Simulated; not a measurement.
A set of 12 reactions (substitution), with CCSD(T)/CBS values in kJ/mol:

| reaction | ΔE |
| --- | --- |
| `CCCN` + `[NH2][ZnH]` → `C[NH][ZnH]` + `CCN` | 49.2 |
| `CC(C)CC(=O)O` + `C=C[Si](N)(O)Cl` → `C=C[Si](N)(Cl)OC` + `CCCC(=O)O` | 60.6 |
| `COC(C)F` + `[SH][K]` → `C[S][K]` + `CC(O)F` | -0.3 |
| `C[C@@]1(Cl)C[C@H]1F` + H–F → `C[C@@]1(F)C[C@H]1F` + HCl | 23.5 |
| `O/C=C(/F)Cl` + H–F → `F/C=C(\F)Cl` + H₂O | 28.4 |
| `C[Te][SiH2][SiH3]` + `NC(N)O` → `CNC(N)O` + `[SiH3][SiH2][TeH]` | 34.4 |
| `[AlH2][SiH2]CS[SiH3]` + NH₃ → `NC[SiH2][AlH2]` + `[SiH3]S` | 83.9 |
| `[NH2][AlH][CH2][GeH3]` + NH₃ → `N[CH2][GeH3]` + `[NH2][AlH2]` | 107.5 |
| `CB(Cl)Br` + `CNCO` → `CNCOC` + `ClBBr` | 93.0 |
| `NBOCN` + H–F → `NBOCF` + NH₃ | -2.9 |
| `CCC(C)S` + `FC1NCO1` → `CN1COC1F` + `CC(C)S` | 17.5 |
| `[AlH2][O]C[SiH2][SiH3]` + H₂S → `[SiH3][SiH2]CS` + `[OH][AlH2]` | -59.9 |

Gas-phase electronic energies from the program, PBE0-D4/def2-TZVP geometries. CBS: MP2 limit from def2 TZ/QZ plus the TZ coupled-cluster correction, frozen cores. This one scheme is used for every species. Double bonds are as drawn, so ΔE can hold a change between cis and trans. DFT in def2-TZVPP. B3LYP here is the variant with VWN-RPA as its local correlation; programs differ in this. def2 core potentials past Kr. For Br, Ge, K, Te outer-core shells are correlated without core-valence functions, which leaves a few kJ/mol of doubt a bond. Scalar relativity is left out up to krypton. One conformer a species, not always the lowest. Close contacts that the SMILES don't draw, and that count in the energies: S···Al 2.52 Å in `[AlH2][SiH2]CS[SiH3]`.

(1) Give the mean, mean absolute and largest difference (level minus CCSD(T)/CBS, kJ/mol) for: PBE-D4, PBE0-D4, PBE, r2SCAN, PBE0, B3LYP, MP2/def2-TZVPP, SCS-MP2/def2-TZVPP, CCSD(T)/def2-TZVPP, HF/def2-QZVPP, MP2/def2-QZVPP, SCS-MP2/def2-QZVPP, MP2/CBS(def2), CCSD/CBS(def2). (Estimate.)

The largest T1 diagnostic in the set is 0.016, for `[NH2][ZnH]` (customary mark 0.02).

CCSD(T)/CBS is a level of theory with its own doubt, and the functionals carry their triple-zeta basis error, so these figures describe this set and don't rank the functionals.

## Answers

(1) Computed: 
```
             level   mean  mean absolute  largest
            PBE-D4   -2.9            4.6     -9.0
           PBE0-D4   -2.0            3.5     -8.2
               PBE   -5.3            6.3    -13.9
            r2SCAN   -3.5            4.8    -15.5
              PBE0   -4.2            5.1    -12.5
             B3LYP   -9.0           11.2    -26.5
    MP2/def2-TZVPP    2.1            3.3      7.9
SCS-MP2/def2-TZVPP   -2.1            2.5     -6.2
CCSD(T)/def2-TZVPP   -2.0            3.3     -6.2
     HF/def2-QZVPP  -12.1           16.1    -42.6
    MP2/def2-QZVPP    3.2            5.2     11.5
SCS-MP2/def2-QZVPP   -1.0            1.6     -3.5
     MP2/CBS(def2)    4.1            6.6     14.0
    CCSD/CBS(def2)   -1.5            2.0     -8.1
```

Wall times of runs on species here (2 to 17 atoms): PBE-D4/def2-TZVPP single point (44 runs), 0.2 to 11 s each on 2 to 4 threads, plus one NVIDIA H100 GPU for 4 of the runs; PBE0-D4/def2-TZVPP single point (44 runs), 0.15 to 10 s each on 2 to 4 threads, plus one NVIDIA H100 GPU for 4 of the runs; CCSD(T)/def2-QZVPP single point (9 runs), 0.75 to 77 s each on 2 threads, plus one NVIDIA H100 GPU for one of the runs; MP2/def2-QZVPP single point (33 runs), 4.1 to 53 s each on 2 to 4 threads, plus one NVIDIA H100 GPU for 4 of the runs; CCSD(T)/def2-TZVPP single point (42 runs), 0.25 s to 20 min each on 2 to 4 threads, plus one NVIDIA H100 GPU for 5 of the runs; PBE0-D4/def2-TZVP vibrational analysis (28 runs), 0.8 s to 4.3 min each on 2 to 4 threads. They ran on various AMD EPYC, Arm Neoverse and Intel Xeon processors (where recorded). Some hosts and some GPUs were shared, so the times are rough. The program was a development build.
